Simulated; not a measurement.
Molecular dynamics of CH$_{7}$BrGe

Input file:

```yaml
crystal:
  periodic: [false, false, false]
  atoms:
    - { symbol: Ge, position_ang: [-0.317502, -0.749771, -0.025697] }
    - { symbol: Br, position_ang: [2.554428, -0.373339, -0.410766] }
    - { symbol: H, position_ang: [-0.128125, -1.815703, -1.131783] }
    - { symbol: H, position_ang: [-1.408326, -1.295606, 0.960478] }
    - { symbol: C, position_ang: [-0.651963, 1.129929, -0.484316] }
    - { symbol: H, position_ang: [1.425805, -0.593473, 1.118989] }
    - { symbol: H, position_ang: [0.689296, -0.724263, 1.656715] }
    - { symbol: H, position_ang: [-1.701888, 1.218777, -0.831854] }
    - { symbol: H, position_ang: [-0.515112, 1.754295, 0.418155] }
    - { symbol: H, position_ang: [0.053385, 1.449353, -1.270019] }
basis:
  gaussian: { orbitals: def2-SVP }
hamiltonian:
  xc: blyp
  dispersion: d4
md:
  timestep: 0.5
  n_steps: 200
  ensemble: nve
  temperature: 300.0
  initial_velocities: maxwell_boltzmann
  seed: 5232
```

Command:

```bash
$ dft run input.yaml --threads 2 --pin off --max-ram 3072MiB --backend cpu --events-out ev --progress --plain --runs-dir out
```

It starts at the highest image of a converged band. Of that band: A vibrational analysis at the climbing image gives one clearly imaginary mode, 946i cm⁻¹, and a faint second one (27i cm⁻¹) that may be numerical noise or a soft torsion: probably a first-order saddle point.

Output, in part (step lines, the closing report, with atoms numbered from 0):

```
md step     0: t =     0.00 fs  T =   300.0 K  F+E_penalty+E_count = -127699.02200068 eV  E_kin = 0.310224 eV  conserved = -127698.71177669 eV  (28 SCF iters)
[... lines left out ...]
Total energy: -127700.13247985 eV, -4692.8933103760 hartree
Atom 0 at    -0.995223    -0.841812     0.045261 Å, force     0.855147     0.118480     1.024045 eV/Å
Atom 1 at     3.166897    -0.288239    -0.445258 Å, force    -1.659030    -0.122363    -0.174986 eV/Å
Atom 2 at    -0.622547    -1.942133    -1.052342 Å, force    -0.119474     0.540680     0.357131 eV/Å
Atom 3 at    -2.468407    -1.037376     0.513718 Å, force    -0.042026    -0.012749    -0.166713 eV/Å
Atom 4 at    -0.708300     1.112609    -0.503139 Å, force    -1.052995    -0.691442     0.371107 eV/Å
Atom 5 at     4.535965    -0.189295    -0.291535 Å, force     1.627281     0.125119     0.176223 eV/Å
Atom 6 at    -0.108217    -1.140522     1.440541 Å, force    -0.609036     0.223070    -1.273897 eV/Å
Atom 7 at    -0.741104     1.756389     0.413700 Å, force    -0.158521    -0.237349    -0.445050 eV/Å
Atom 8 at     0.241284     1.234823    -0.989283 Å, force     1.173894     0.048696    -0.335631 eV/Å
Atom 9 at    -1.468744     1.403869    -1.268390 Å, force    -0.015240     0.007857     0.467769 eV/Å
Dipole moment:     0.225994     0.160293    -0.087465 e Å
```

The steps, from the saved trajectory:

```
time (fs)  T (K)  potential energy less start (eV)  conserved less start (meV/atom)
      0.0    300                             0.000                             0.00
      3.0    236                             0.067                             0.08
      6.0    214                             0.089                             0.03
      9.0    182                             0.123                             0.09
     12.0    271                             0.030                             0.06
     15.0    451                            -0.156                            -0.01
     18.0    425                            -0.130                             0.01
     21.0    531                            -0.239                             0.00
     24.0    750                            -0.466                            -0.05
     27.0    633                            -0.344                             0.04
     30.0    650                            -0.361                             0.07
     33.0    803                            -0.521                            -0.06
     36.0    853                            -0.573                            -0.12
     39.0    783                            -0.499                             0.06
     42.0    908                            -0.628                            -0.02
     45.0    911                            -0.632                            -0.07
     48.0    822                            -0.539                             0.14
     51.0   1103                            -0.831                            -0.15
     54.0    897                            -0.616                             0.11
     57.0   1177                            -0.907                            -0.08
     60.0   1259                            -0.992                            -0.04
     63.0   1210                            -0.941                             0.00
     66.0   1319                            -1.054                             0.00
     69.0   1379                            -1.116                            -0.05
     72.0   1351                            -1.087                             0.00
     75.0   1379                            -1.116                             0.02
     78.0   1352                            -1.089                            -0.04
     81.0   1184                            -0.913                             0.09
     84.0   1407                            -1.145                            -0.06
     87.0   1305                            -1.039                            -0.02
     90.0   1333                            -1.068                            -0.05
     93.0   1391                            -1.129                            -0.06
     96.0   1173                            -0.902                             0.12
     99.0   1363                            -1.100                            -0.09
```

All steps were run. The conserved energy stayed within 0.22 meV per atom of its start (net change -0.022 meV per atom), so the integration is sound. The system heated up, since it started high on the potential surface and ran downhill. A run of 0.1 ps of so small a system gives no equilibrium averages. The orbitals stay closed-shell, which can raise the energy where a bond breaks towards radicals; this wasn't checked here.

The step under study would form Ge1–H7, Br2–H6 and break Ge1–Br2, H6–H7. These pairs go: Ge1–H7 1.96 → 1.68 Å, Br2–H6 1.91 → 1.38 Å, Ge1–Br2 2.92 → 4.23 Å, H6–H7 0.92 → 5.05 Å. In the last frame they stand as after the step (other bonds may differ from the relaxed reactants and products). It ends as BrH + CH6Ge. Pairs count as bonded within 1.25 times the sum of covalent radii (0.12 Å more for H–H).

Last frame:

```xyz
10
Properties=species:S:1:pos:R:3
Ge -0.995 -0.842 0.045
Br 3.167 -0.288 -0.445
H -0.623 -1.942 -1.052
H -2.468 -1.037 0.514
C -0.708 1.113 -0.503
H 4.536 -0.189 -0.291
H -0.108 -1.141 1.440
H -0.741 1.756 0.414
H 0.241 1.235 -0.989
H -1.469 1.404 -1.268
```

The run took 7.5 min on 2 threads of Arm Neoverse V1, on a shared host, peak memory 0.16 GiB.
